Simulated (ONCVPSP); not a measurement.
## Before and after: ONCV potential for thorium (Th)

* Element: thorium
* Generator: ONCVPSP 4.0.1
* Type: optimised norm-conserving Vanderbilt (ONCV)
* Functional: LDA (Perdew-Wang 92)
* Relativity: scalar-relativistic
* Frozen core: [Xe] 4f14 5d10
* Valence charge: 12
* Reference configuration: 6s2 6p6 6d2 7s2
* Partial waves: 6s+7s: rc 2.65 bohr, ncon 5, nbas 10, qcut 4.6 1/bohr, 3 projectors, debl 2.1 Ha; 6p: rc 1.85 bohr, ncon 3, nbas 7, qcut 4.7 1/bohr, 2 projectors, debl 3.2 Ha; 6d: rc 3.80 bohr, ncon 4, nbas 8, qcut 3.4 1/bohr, 1 projector; f scattering state at 0.03 Ha: rc 3.35 bohr, ncon 4, nbas 9, qcut 3.1 1/bohr, 2 projectors, debl 3.9 Ha
* Local potential: polynomial inside 1.55 bohr (lpopt 5, dvloc0 1 Ha)
* Core correction: Teter function, fcfact 6, rcfact 1.75

In the f channel the program set the typed energies aside and used -0.147, 3.753 Ha.

All-electron outer shells of the reference configuration (LDA (PZ), scalar-relativistic, ld1.x):

```
shell  level (eV)  outermost node (bohr)  outermost maximum (bohr)
   6s      -46.16                   0.81                      1.40
   6p      -23.48                   0.92                      1.67
   7s       -4.57                   1.82                      3.49
   6d       -3.21                   1.13                      2.43
```

Change: local potential polynomial inside 1.55 bohr (lpopt 5, dvloc0 -2 Ha).

Cutoffs: the cutoffs (Ha) at which the residual kinetic energy of the hardest occupied pseudo-wave falls to 1 and 0.1 mHa per electron; they do not see the model core or the augmentation charge, which bear on the density cutoff. Errors are all-electron minus pseudo energies relative to the spin-unpolarised reference configuration.

Q: How do hardness, ghosts and transferability respond?

A: The potential gets neither clearly harder nor softer (11 Ha and 44 Ha → 11 Ha and 44 Ha); the lowest positive-energy flag moves from s at 64.2 eV to s at 5.3 eV; the errors of the 4 common tests hardly move; neither file shows a bound ghost.

| quantity | base | changed |
| --- | --- | --- |
| cutoff, loose | 11 Ha | 11 Ha |
| cutoff, tight | 44 Ha | 44 Ha |
| bound ghosts | none | none |
| GHOST(+) flags under 300 eV | s at 64.2 eV, f at 97.4 eV, p at 129.9 eV | s at 5.3 eV, d at 21.3 eV, p at 81.6 eV |
| error for 6s2 6p6 6d2 7s1, meV [ΔE 7.09 eV] | -5.9 | -5.7 |
| error for 6s2 6p6 6d2 7s0, meV [ΔE 19.56 eV] | -30 | -28 |
| error for 6s2 6p6 6d1 7s0, meV [ΔE 38.59 eV] | -72 | -67 |
| error for 6s2 6p6 6d2 7s0 7p1, meV [ΔE 11.19 eV] | -18 | -16 |
| s: phases at 2.69 bohr within 0.05 rad from the reference energy up to (Ha; the scan ends near 5) | 4.5 | to the end of the scan |
| p: phases at 1.88 bohr within 0.05 rad from the reference energy up to (Ha; the scan ends near 5) | 3.9 | n/a |
| d: phases at 3.85 bohr within 0.05 rad from the reference energy up to (Ha; the scan ends near 5) | 0.5 | 0.4 |
| f: phases at 3.39 bohr within 0.05 rad from the reference energy up to (Ha; the scan ends near 5) | -0.1 | -0.0 |
| rms error of d²Exc/dni dnj with the model core, mHa | 3.11 | 3.11 |

Base: The cutoffs count occupied waves only; projector 2 of the f channel, the hardest unoccupied one, needs 37 Ha at the loose tolerance. Changed file: The cutoffs count occupied waves only; projector 2 of the f channel, the hardest unoccupied one, needs 37 Ha at the loose tolerance.

Of two timed runs behind this, the shorter took 5.5 s of wall time and the longer 5.8 s, on one thread (processor not recorded).
